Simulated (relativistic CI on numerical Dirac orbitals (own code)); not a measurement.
## Forbidden lines of At XLIII

Computed by Dirac-Coulomb-Breit CI, orbitals from a KLI potential per configuration, a model potential for QED, unscaled Slater integrals (own radial code, finite nucleus).

Configurations in the expansion (outside the closed core [Ar] 3d10): 4s2 4p6 4d7, 4s2 4p6 4d6 4f, 4s2 4p5 4d8, 4s 4p6 4d8, 4s2 4p5 4d7 4f, 4s 4p6 4d7 4f, 4s2 4p6 4d6 5s, 4s2 4p6 4d5 4f 5s, 4s2 4p6 4d6 5p, 4s2 4p5 4d7 5s, 4s2 4p6 4d6 5f, 4p6 4d8 4f, 4s2 4p6 4d5 5s 5p, 4s2 4p6 4d6 6s, 4s 4p6 4d7 5s, 4p6 4d9, 4p5 4d10, 4p5 4d9 4f, 4s2 4p6 4d5 5s2, 4s2 4p6 4d4 4f 5s2, 4s2 4p5 4d5 4f 5s2, 4s 4p6 4d5 4f 5s2, 4p6 4d8 5s, 4p5 4d9 5s, 4p5 4d8 4f 5s, 4p6 4d7 5s2, 4p6 4d6 4f 5s2, 4p5 4d8 5s2, 4p5 4d7 4f 5s2. Double excitations out of closed p, d and f shells are left out; levels of such configurations are missing from the list, as are those of other unlisted configurations, and high levels can miss mixing partners.

| λ vac (nm) | Lower | Upper | Type | A (s⁻¹) | gf | Branching (%) |
| --- | --- | --- | --- | --- | --- | --- |
| 4.7637 | 4s2 4p6 4d7 4F_9/2 [1] | 4s2 4p6 4d6 4f 4H°_13/2 [38] | M2 | 6.42e+04 | 3.06e-07 | 3.9 |
| 4.9050 | 4s2 4p6 4d7 2H_11/2 [9] | 4s2 4p6 4d6 4f 2K°_15/2 [106] | M2 | 5.44e+04 | 3.14e-07 | 30.5 |
| 24.082 | 4s2 4p6 4d7 4P_5/2 [7] | 4s2 4p6 4d7 2D_5/2 [18] | M1 | 2.56e+05 | 1.34e-05 | 32.2 |
| 26.143 | 4s2 4p6 4d7 2D_5/2 [3] | 4s2 4p6 4d7 2D_3/2 [12] | M1 | 1.69e+05 | 6.94e-06 | 71.2 |
| 27.663 | 4s2 4p6 4d7 4F_7/2 [4] | 4s2 4p6 4d7 2F_7/2 [17] | M1 | 1.74e+05 | 1.60e-05 | 29.3 |
| 28.059 | 4s2 4p6 4d7 2F_5/2 [11] | 4s2 4p6 4d7 2D_5/2 [18] | M1 | 2.39e+05 | 1.69e-05 | 30.1 |
| 29.159 | 4s2 4p6 4d7 4F_9/2 [1] | 4s2 4p6 4d7 2H_11/2 [9] | M1 | 2.94e+04 | 4.50e-06 | 98.6 |
| 29.261 | 4s2 4p6 4d7 4F_5/2 [13] | 4s2 4p6 4d7 2D_3/2 [19] | M1 | 9.60e+05 | 4.93e-05 | 61.4 |
| 30.022 | 4s2 4p6 4d7 2H_9/2 [5] | 4s2 4p6 4d7 2F_7/2 [17] | M1 | 2.39e+05 | 2.58e-05 | 40.2 |
| 30.566 | 4s2 4p6 4d7 4P_3/2 [14] | 4s2 4p6 4d7 2D_3/2 [19] | M1 | 4.97e+05 | 2.79e-05 | 31.8 |
| 31.202 | 4s2 4p6 4d7 2H_9/2 [5] | 4s2 4p6 4d7 2H_9/2 [15] | M1 | 3.38e+05 | 4.94e-05 | 57.7 |
| 31.882 | 4s2 4p6 4d7 4F_7/2 [4] | 4s2 4p6 4d7 4F_5/2 [13] | M1 | 9.29e+05 | 8.50e-05 | 83.6 |
| 31.983 | 4s2 4p6 4d6 4f 4H°_11/2 [24] | 4s2 4p6 4d6 4f 4H°_13/2 [75] | M1 | 1.17e+05 | 2.51e-05 | 7.6 |
| 32.291 | 4s2 4p6 4d7 4F_9/2 [1] | 4s2 4p6 4d7 2H_9/2 [5] | M1 | 3.43e+05 | 5.37e-05 | 99.9 |
| 32.895 | 4s2 4p6 4d7 2D_5/2 [3] | 4s2 4p6 4d7 2F_5/2 [11] | M1 | 1.16e+05 | 1.13e-05 | 82.2 |
| 33.676 | 4s2 4p6 4d7 4P_1/2 [8] | 4s2 4p6 4d7 2P_1/2 [16] | M1 | 5.25e+05 | 1.79e-05 | 76.1 |
| 34.810 | 4s2 4p6 4d7 4P_3/2 [6] | 4s2 4p6 4d7 4P_3/2 [14] | M1 | 4.34e+05 | 3.16e-05 | 48.8 |
| 34.816 | 4s2 4p6 4d7 2H_11/2 [9] | 4s2 4p6 4d7 2H_9/2 [15] | M1 | 1.98e+05 | 3.60e-05 | 33.8 |
| 35.073 | 4s2 4p6 4d7 2P_3/2 [2] | 4s2 4p6 4d7 4P_1/2 [8] | M1 | 3.95e+05 | 1.46e-05 | 99.9 |
| 35.552 | 4s2 4p6 4d7 4F_9/2 [1] | 4s2 4p6 4d7 4F_7/2 [4] | M1 | 5.37e+05 | 8.14e-05 | 93.1 |
| 35.704 | 4s2 4p6 4d7 4P_5/2 [7] | 4s2 4p6 4d7 4P_3/2 [14] | M1 | 4.31e+05 | 3.29e-05 | 48.4 |
| 35.963 | 4s2 4p6 4d7 2P_3/2 [2] | 4s2 4p6 4d7 4P_5/2 [7] | M1 | 1.53e+05 | 1.78e-05 | 52.8 |
| 35.986 | 4s2 4p6 4d7 2D_3/2 [12] | 4s2 4p6 4d7 2D_5/2 [18] | M1 | 1.47e+05 | 1.71e-05 | 18.5 |
| 36.446 | 4s2 4p6 4d6 4f 4H°_13/2 [33] | 4s2 4p6 4d6 4f 4H°_13/2 [75] | M1 | 1.26e+05 | 3.51e-05 | 8.2 |
| 36.674 | 4s2 4p6 4d7 4P_3/2 [6] | 4s2 4p6 4d7 4F_5/2 [13] | M1 | 1.10e+05 | 1.33e-05 | 9.9 |
| 36.822 | 4s2 4p6 4d7 2F_7/2 [10] | 4s2 4p6 4d7 2F_7/2 [17] | M1 | 9.02e+04 | 1.47e-05 | 15.2 |
| 36.918 | 4s2 4p6 4d7 2P_3/2 [2] | 4s2 4p6 4d7 4P_3/2 [6] | M1 | 2.50e+05 | 2.04e-05 | 50.0 |
| 38.700 | 4s2 4p6 4d6 4f 4I°_15/2 [39] | 4s2 4p6 4d6 4f 4K°_15/2 [101] | M1 | 1.65e+05 | 5.94e-05 | 75.3 |
| 40.793 | 4s2 4p6 4d7 2D_5/2 [3] | 4s2 4p6 4d7 4P_5/2 [7] | M1 | 1.35e+05 | 2.02e-05 | 46.5 |
| 42.025 | 4s2 4p6 4d7 2D_5/2 [3] | 4s2 4p6 4d7 4P_3/2 [6] | M1 | 2.50e+05 | 2.65e-05 | 50.0 |

Terms are leading LS components. Brackets give the number of a level in order of energy, since labels repeat. The list gives strong lines, with weight on those to low levels, among the lowest 400 of 10512 levels, so that lines to higher ones, which can be the strongest, are missing. Levels whose partners in the same complex of configurations lie outside the list can be far off, and so can their lines. Rates are taken at the computed energies, electric ones in the length gauge.

At this charge energies of transitions that change n are usually good to better than 1 %, and those within a shell (Δn = 0) to a few per cent.

LS names give the leading component of a level, which can be under half, so a name can repeat, a term be missing and a line seem to break the LS rules.

The run behind this took 12 s of wall time on one thread of Intel Xeon 6975P-C (Granite Rapids). The host was shared with other jobs.
